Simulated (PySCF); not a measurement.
Si(CCH)(Me)(OH)2 (C3H6O2Si), SMILES C#C[Si](C)(O)O. Atoms are numbered in the order given.

```xyz
12

C      2.3120    -0.1838     1.4392
C      1.2892    -0.1363     0.7811
Si    -0.2620     0.0045    -0.1919
C     -1.6577     0.6825     0.8317
O     -0.5461    -1.5432    -0.7409
O     -0.0473     1.0734    -1.4514
H      3.2150    -0.2328     2.0200
H     -2.5736     0.7933     0.2284
H     -1.8780     0.0167     1.6805
H     -1.3939     1.6752     1.2288
H     -1.3551    -1.6676    -1.2517
H      0.7402     0.9360    -1.9919
```
Charge 0, spin multiplicity 1.

The structure is a stationary point at B3LYP-D3(BJ)/def2-SVP. This is a generated structure with no PubChem entry under its InChIKey; it may be hypothetical. One conformer was computed; it need not be the lowest.

These are r2SCAN/def2-TZVP (PySCF) values and carry that method's errors.

ESP charges are fitted to the potential on shells at 1.4 to 2.0 van der Waals radii. Atomic charges (e):

```
atom  meta-Löwdin    IAO  Mulliken  ESP fit
----  -----------  -----  --------  -------
C1          -0.15  -0.18     -0.20    -0.35
C2          -0.33  -0.37     -0.19    -0.19
Si3          1.33   1.49      0.69     1.00
C4          -0.64  -0.78     -0.48    -0.75
O5          -0.75  -0.80     -0.52    -0.71
O6          -0.76  -0.80     -0.53    -0.72
H7           0.18   0.21      0.19     0.31
H8           0.13   0.16      0.13     0.20
H9           0.14   0.17      0.13     0.18
H10          0.14   0.17      0.14     0.20
H11          0.35   0.37      0.32     0.42
H12          0.35   0.37      0.33     0.42
```

Give the Mayer and Wiberg (Löwdin basis) orders of the bonds. (An estimate is asked for; the answer gives what the named calculation found.)


| bond | Mayer | Wiberg |
|---|---|---|
| C1–C2 | 2.80 | 3.01 |
| C2–Si3 | 0.94 | 1.07 |
| Si3–C4 | 1.00 | 1.17 |
| Si3–O5 | 1.23 | 1.62 |
| Si3–O6 | 1.21 | 1.62 |
| C1–H7 | 0.95 | 0.92 |
| C4–H8 | 0.95 | 0.90 |
| C4–H9 | 0.95 | 0.90 |
| C4–H10 | 0.94 | 0.89 |
| O5–H11 | 0.88 | 1.02 |
| O6–H12 | 0.88 | 1.02 |
